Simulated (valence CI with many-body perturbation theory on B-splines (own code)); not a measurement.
E1 transitions of Es66+

Calculated by relativistic CI+MBPT: five valence electrons over a frozen Dirac-Fock core [Ar] 3d10, radial functions for each j: 11 s, 11 p, 10 d, 8 f, 5 g, 2 h, with the one-electron correlation potential Σ1, the two-electron term Σ2, the three-electron term Σ3, Breit, model QED; selected CI, second order for the rest, scaled by the run's own slope (own B-spline code, finite nucleus).

The last digits are not significant, and no measured levels were compared; by estimate large intervals hold to a few tenths of a per cent, small ones and those within an open d or f shell to about a per cent. Among the levels kept, up to 2100 cm⁻¹ of a level comes from second order outside the variational space, and about a tenth of that is noise between levels of different J, which matters for small intervals.

Lines 51 to 100 of 519 in falling wavelength, among levels below 1435.0 eV, chosen from the strongest by gf and those to the six lowest levels. Wavelengths and rates use the calculated energies. Electric multipoles are in the length gauge, E1 and E2 with the static RPA response of the core. Weak lines are less certain than strong ones. Lines between different terms over intervals too small for the method are left out, as are lines whose strength nearly cancels. Where a level lies close to another of its J and parity, the split of strength between their lines is uncertain. The highest levels of a list are the least certain.

Levels are named by their leading jj configuration (3d3/2^4 stands for four electrons in 3d with j = 3/2), which in mixed levels can hold well under half, so a name can repeat and another be missing. Letters in brackets count levels of one name in rising energy.

| λ vac (nm) | Upper | Lower | A (s⁻¹) | S (a.u.) with core polarisation | S without |
| --- | --- | --- | --- | --- | --- |
| 6.970 | (4s 4p1/2^2 4d5/2^2) J=3/2 | (4s^2 4p1/2 4d5/2^2) J=5/2 | 7.41e+10 | 4.95e-02 | 5.21e-02 |
| 6.892 | (4s^2 4p1/2 4d3/2 4f5/2) J=7/2 [b] | (4s^2 4p1/2 4d5/2^2) J=9/2 | 3.35e+10 | 4.34e-02 | 4.56e-02 |
| 6.875 | (4s 4p1/2^2 4d3/2 4d5/2) J=7/2 [b] | (4s^2 4p1/2 4d3/2 4d5/2) J=9/2 | 6.30e+10 | 8.09e-02 | 8.50e-02 |
| 6.853 | (4s 4p1/2^2 4p3/2 4f7/2) J=5/2 [b] | (4s^2 4p1/2 4p3/2 4f7/2) J=3/2 | 5.63e+10 | 5.37e-02 | 5.63e-02 |
| 6.844 | (4s 4p1/2^2 4p3/2 4d5/2) J=7/2 [a] | (4s^2 4p1/2 4p3/2 4d5/2) J=9/2 | 2.59e+10 | 3.27e-02 | 3.44e-02 |
| 6.829 | (4s 4p1/2^2 4d5/2^2) J=7/2 | (4s^2 4p1/2 4d5/2^2) J=9/2 | 4.22e+10 | 5.30e-02 | 5.57e-02 |
| 6.795 | (4s 4p1/2^2 4p3/2 4f7/2) J=5/2 [b] | (4s^2 4p1/2 4p3/2 4f7/2) J=5/2 [b] | 5.09e+10 | 4.72e-02 | 4.96e-02 |
| 6.757 | (4s 4p1/2^2 4p3/2 4f5/2) J=7/2 [b] | (4s^2 4p1/2 4p3/2 4f5/2) J=9/2 | 5.73e+10 | 6.98e-02 | 7.33e-02 |
| 6.727 | (4s 4p1/2^2 4p3/2 4f7/2) J=7/2 [b] | (4s^2 4p1/2 4p3/2 4f7/2) J=9/2 [b] | 5.85e+10 | 7.04e-02 | 7.39e-02 |
| 6.695 | (4s 4p1/2^2 4p3/2 4d5/2) J=5/2 [b] | (4s^2 4p1/2 4p3/2 4d5/2) J=7/2 [b] | 8.17e+10 | 7.26e-02 | 7.63e-02 |
| 6.686 | (4s 4p1/2^2 4p3/2 4f7/2) J=7/2 [b] | (4s^2 4p1/2 4p3/2 4f7/2) J=7/2 [c] | 3.61e+10 | 4.26e-02 | 4.48e-02 |
| 6.646 | (4s 4p1/2^2 4p3/2 4f7/2) J=9/2 [b] | (4s^2 4p1/2 4p3/2 4f7/2) J=11/2 | 8.17e+10 | 1.18e-01 | 1.24e-01 |
| 6.616 | (4s 4p1/2^2 4d3/2 4d5/2) J=5/2 [b] | (4s^2 4p1/2 4d3/2 4d5/2) J=7/2 | 4.14e+10 | 3.55e-02 | 3.73e-02 |
| 6.606 | (4s 4p1/2^2 4p3/2 4d5/2) J=5/2 [b] | (4s^2 4p1/2 4p3/2 4d5/2) J=5/2 [b] | 2.89e+10 | 2.47e-02 | 2.59e-02 |
| 6.564 | (4p1/2^2 4p3/2^3) J=3/2 | (4s 4p1/2 4p3/2^3) J=5/2 | 9.65e+10 | 5.39e-02 | 5.67e-02 |
| 6.563 | (4s 4p1/2^2 4p3/2 4f7/2) J=7/2 [b] | (4s^2 4p1/2 4p3/2 4f7/2) J=5/2 [a] | 2.61e+10 | 2.92e-02 | 3.05e-02 |
| 6.561 | (4s 4p1/2^2 4p3/2^2) J=3/2 | (4s^2 4p1/2 4p3/2^2) J=5/2 | 9.37e+10 | 5.22e-02 | 5.49e-02 |
| 6.549 | (4s 4p1/2 4p3/2^3) J=3/2 [b] | (4s^2 4p3/2^3) J=3/2 | 4.70e+10 | 2.60e-02 | 2.74e-02 |
| 6.536 | (4s 4p1/2^2 4p3/2 4f5/2) J=5/2 [b] | (4s^2 4p1/2 4p3/2 4f5/2) J=7/2 [b] | 3.19e+10 | 2.63e-02 | 2.77e-02 |
| 6.533 | (4s 4p1/2^2 4p3/2 4f7/2) J=7/2 [a] | (4s^2 4p1/2 4p3/2 4f5/2) J=9/2 | 2.25e+10 | 2.47e-02 | 2.60e-02 |
| 6.484 | (4s 4p1/2^2 4p3/2 4d5/2) J=7/2 [b] | (4s^2 4p1/2 4p3/2 4d5/2) J=9/2 | 6.19e+10 | 6.66e-02 | 7.00e-02 |
| 6.464 | (4s 4p1/2^2 4p3/2 4d3/2) J=5/2 [b] | (4s^2 4p1/2 4p3/2 4d3/2) J=7/2 | 8.97e+10 | 7.17e-02 | 7.54e-02 |
| 6.437 | (4s 4p1/2^2 4p3/2 4d3/2) J=3/2 [b] | (4s^2 4p1/2 4p3/2 4d3/2) J=5/2 [a] | 4.95e+10 | 2.61e-02 | 2.74e-02 |
| 6.428 | (4s 4p1/2^2 4p3/2 4f7/2) J=9/2 [b] | (4s^2 4p1/2 4p3/2 4f7/2) J=9/2 [a] | 2.79e+10 | 3.65e-02 | 3.83e-02 |
| 6.361 | (4s 4p1/2^2 4p3/2^2) J=1/2 | (4s^2 4p1/2 4p3/2^2) J=3/2 | 5.03e+08 | 1.28e-04 | 1.33e-04 |
| 6.316 | (4s 4p1/2 4p3/2^2 4d3/2) J=5/2 [e] | (4s^2 4p3/2^2 4d3/2) J=7/2 | 7.58e+10 | 5.66e-02 | 5.94e-02 |
| 6.302 | (4s 4p1/2^2 4p3/2^2) J=3/2 | (4s^2 4p1/2 4p3/2^2) J=3/2 | 3.11e+10 | 1.54e-02 | 1.62e-02 |
| 6.190 | (4s 4p1/2^2 4p3/2 4d5/2) J=7/2 [b] | (4s^2 4p1/2 4p3/2 4d5/2) J=7/2 [a] | 2.88e+10 | 2.69e-02 | 2.83e-02 |
| 6.189 | (4s 4p1/2 4p3/2^2 4d3/2) J=3/2 [f] | (4s^2 4p3/2^2 4d3/2) J=5/2 | 5.37e+10 | 2.51e-02 | 2.64e-02 |
| 5.434 | (4s^2 4p1/2 4p3/2 4d3/2) J=3/2 [a] | (4s^2 4p1/2 4p3/2^2) J=1/2 | 1.31e+10 | 4.14e-03 | 4.32e-03 |
| 5.433 | (4s^2 4p1/2 4p3/2 4d3/2) J=1/2 [a] | (4s^2 4p1/2 4p3/2^2) J=1/2 | 1.25e+10 | 1.97e-03 | 2.06e-03 |
| 5.225 | (4s^2 4p1/2 4p3/2 4d3/2) J=5/2 [a] | (4s^2 4p1/2 4p3/2^2) J=5/2 | 3.12e+10 | 1.32e-02 | 1.37e-02 |
| 5.193 | (4s^2 4p1/2 4p3/2 4d3/2) J=3/2 [a] | (4s^2 4p1/2 4p3/2^2) J=5/2 | 3.36e+10 | 9.29e-03 | 9.70e-03 |
| 5.055 | (4s^2 4p1/2 4d3/2 4f7/2) J=11/2 | (4s^2 4p1/2 4p3/2 4f7/2) J=11/2 | 4.36e+10 | 3.34e-02 | 3.48e-02 |
| 5.045 | (4s^2 4p1/2 4p3/2 4d3/2) J=7/2 | (4s^2 4p1/2 4p3/2^2) J=5/2 | 8.62e+09 | 4.37e-03 | 4.56e-03 |
| 5.029 | (4s^2 4p1/2 4p3/2 4d3/2) J=3/2 [a] | (4s^2 4p1/2 4p3/2^2) J=3/2 | 1.90e+10 | 4.77e-03 | 4.97e-03 |
| 5.029 | (4s^2 4p1/2 4p3/2 4d3/2) J=1/2 [a] | (4s^2 4p1/2 4p3/2^2) J=3/2 | 2.29e+10 | 2.87e-03 | 2.99e-03 |
| 5.021 | (4s^2 4p1/2^2 4d3/2) J=3/2 | (4s^2 4p1/2^2 4p3/2) J=3/2 | 5.50e+10 | 1.38e-02 | 1.43e-02 |
| 4.962 | (4s 4p1/2^2 4d3/2 4d5/2) J=7/2 [b] | (4s 4p1/2^2 4p3/2 4d5/2) J=7/2 [a] | 4.36e+10 | 2.10e-02 | 2.19e-02 |
| 4.946 | (4s^2 4p1/2 4d3/2 4d5/2) J=9/2 | (4s^2 4p1/2 4p3/2 4d5/2) J=9/2 | 5.51e+10 | 3.29e-02 | 3.43e-02 |
| 4.835 | (4s^2 4p1/2 4d3/2 4f5/2) J=9/2 | (4s^2 4p1/2 4d3/2 4d5/2) J=9/2 | 4.71e+10 | 2.63e-02 | 2.74e-02 |
| 4.745 | (4s^2 4p1/2 4p3/2 4d3/2) J=3/2 [b] | (4s^2 4p1/2 4p3/2^2) J=1/2 | 8.60e+09 | 1.81e-03 | 1.89e-03 |
| 4.725 | (4s^2 4p1/2 4p3/2 4d3/2) J=1/2 [b] | (4s^2 4p1/2 4p3/2^2) J=1/2 | 2.35e+09 | 2.45e-04 | 2.51e-04 |
| 4.703 | (4s 4p1/2^2 4d3/2 4d5/2) J=9/2 | (4s 4p1/2^2 4p3/2 4d5/2) J=9/2 | 7.34e+10 | 3.77e-02 | 3.93e-02 |
| 4.622 | (4s^2 4p1/2^2 4f5/2) J=5/2 | (4s^2 4p1/2^2 4d5/2) J=5/2 | 2.17e+10 | 6.35e-03 | 6.59e-03 |
| 4.622 | (4s^2 4p1/2 4p3/2 4d3/2) J=5/2 [b] | (4s^2 4p1/2 4p3/2^2) J=5/2 | 6.92e+09 | 2.02e-03 | 2.12e-03 |
| 4.560 | (4s^2 4p1/2 4p3/2 4d3/2) J=3/2 [b] | (4s^2 4p1/2 4p3/2^2) J=5/2 | 6.34e+09 | 1.19e-03 | 1.22e-03 |
| 4.531 | (4s^2 4p1/2 4d3/2 4f7/2) J=9/2 [b] | (4s^2 4p1/2 4p3/2 4f7/2) J=7/2 [b] | 4.36e+10 | 2.00e-02 | 2.08e-02 |
| 4.492 | (4s^2 4p1/2 4p3/2 4d3/2) J=5/2 [b] | (4s^2 4p1/2 4p3/2^2) J=3/2 | 4.97e+09 | 1.33e-03 | 1.39e-03 |
| 4.433 | (4s^2 4p1/2 4p3/2 4d3/2) J=3/2 [b] | (4s^2 4p1/2 4p3/2^2) J=3/2 | 2.35e+09 | 4.04e-04 | 4.17e-04 |

The run behind this took 7.2 min on one thread of Intel Xeon Platinum 8259CL (Skylake/Cascade Lake). The host was shared with other jobs, which can slow a run.
